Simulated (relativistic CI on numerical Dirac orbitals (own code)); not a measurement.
Radial Dirac CI calculation of Nd¹³⁺.

Command:

```sh
python run_levels.py task.json out
```

Input:

```
atom Nd  Z=60  charge=13  electrons=47
nucleus A=142  rms_radius_fm=4.9123
hamiltonian dirac-coulomb  breit=on  qed=on  c_scale=1
orbitals kli  potential=per-configuration
slater_scale 1
correlation none
mixing on
grid step=0.0125 r_max=14.4
scf mixing=0.1 start=green max_iterations=150 tolerance=2e-08 node_fill=0.5
configurations
  [Kr] 4d10 5s
  [Kr] 4d10 4f
end
```

Output:

```
SCF 1: [Kr] 4d10 5s
 iter      energy (Ha)   residual   last orbital (Ha)
    1     -9476.351335   5.00e+00    -13.96116
    2     -9501.710819   4.37e+00    -13.16090
    3     -9577.003556   4.61e-01     -8.99979
    4     -9578.257427   2.33e-01     -9.23774
    5     -9578.323302   8.18e-02     -8.81723
    6     -9578.299652   3.26e-02     -8.82582
    7     -9578.277635   2.18e-03     -8.78521
    8     -9578.278807   9.36e-04     -8.78599
    9     -9578.279931   8.33e-05     -8.78622
   10     -9578.279926   7.71e-05     -8.78621
   11     -9578.279865   3.36e-07     -8.78612
   12     -9578.279866   1.93e-07     -8.78612
   13     -9578.279866   1.76e-09     -8.78612
SCF 2: [Kr] 4d10 4f
 iter      energy (Ha)   residual   last orbital (Ha)
    1     -9469.962622   5.05e+00    -20.45395
    2     -9496.965883   4.42e+00    -18.38442
    3     -9576.429062   5.08e-01     -8.54562
    4     -9577.989233   2.46e-01     -9.12340
    5     -9578.066371   1.03e-01     -8.60678
    6     -9578.040052   3.52e-02     -8.58066
    7     -9578.015403   3.33e-03     -8.48272
    8     -9578.016198   2.65e-03     -8.48597
    9     -9578.018924   6.01e-05     -8.49134
   10     -9578.018935   7.11e-05     -8.49134
   11     -9578.018873   2.22e-07     -8.49116
   12     -9578.018873   2.29e-07     -8.49116
   13     -9578.018873   1.50e-09     -8.49116
orbital energies (Ha): 3d3/2 -44.6789  3d5/2 -43.8664  4s -19.9959  4p1/2 -17.7178  4p3/2 -16.8636  4d3/2 -13.0967  4d5/2 -12.9387  5s -8.7861
configuration averages (Ha): Dirac-Coulomb, Breit, QED
  5s                           -9578.279866    8.259523    5.540627
  4f                           -9578.018873    8.252064    5.536098
levels: no., configuration, term, J, E (cm-1), weight
   1 5s                     2S   1/2              0.0  1.00
   2 4f                     2F*  5/2          52127.0  1.00
   3 4f                     2F*  7/2          56542.2  1.00
lowest total energy -9564.479716 Ha
end: converged
```

Against the reference input this run has: node fill of the KLI weights 0.5, SCF mixing 0.1. The reference run ends at -9564.510759 Ha with Breit and QED terms.

Levels that differ in their count of f electrons can be misplaced by tens of thousands of cm⁻¹.

Run time about 0.13 s of CPU on one thread of Neoverse-V2 (shared host).
